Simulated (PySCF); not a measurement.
# Gas-phase XPS of `[SiH3]CC[SiH3]`, computed

Species: C2H10Si2.
Bonds: Si1–C2, C2–C3, C3–Si4. Hydrogens: H5, H6, H7 on Si1; H8, H9 on C2; H10, H11 on C3; H12, H13, H14 on Si4.

The calculation used delta-SCF UKS SCAN, pcX-2 on the ionised atom, pcseg-1 elsewhere, spin-free X2C (PySCF). Each binding energy is the total energy of the core-ionised species, with the hole localised on one atom, minus that of the ground state; both are solved self-consistently, so orbital relaxation is included.

Task: List the computed XPS lines with their assignment.

Result: 
```csv
atom(s),bonded to,level,binding energy (eV),2p1/2 (eV),count
Si1/Si4,C and 3 H,Si 2p3/2,106.56,107.18,2
C2/C3,"C, 2 H and Si",C 1s,290.38,–,2
Si1/Si4,C and 3 H,Si 1s,1846.30,–,2
```

Task: What is the longest wavelength that can ionise Si 2p3/2 of Si1/Si4 vertically?

Result: λ = hc/E = 12398.42 eV Å / 106.56 eV = 116.352 Å.

Task: Which photon energy gives electrons from Si 2p3/2 of Si1/Si4 a kinetic energy of 150 eV, and what is their de Broglie wavelength?

Result: hν = 106.56 + 150 = 256.56 eV, recoil neglected; λ = 12.264 Å/√(E/eV) = 1.00 Å.

The first atom of each set that the bonding makes equivalent was ionised and stands for the set. Spin–orbit and ligand-field terms were added within each 2p shell after the spin-free SCF. 2p1/2 minus 2p3/2 (ligand field included): Si 0.62 eV. One conformer (not necessarily the lowest) at the PBE0-D3(BJ)/def2-SVP geometry, without solvent, vibrations or thermal averaging.

Time: 13 s wall. Hardware: Arm Neoverse V2, one thread, shared host.

Shape of the structure used: `[SiH3:1][CH2:2][CH2:3][SiH3:4]`: Si1–C2–C3–Si4 180°.
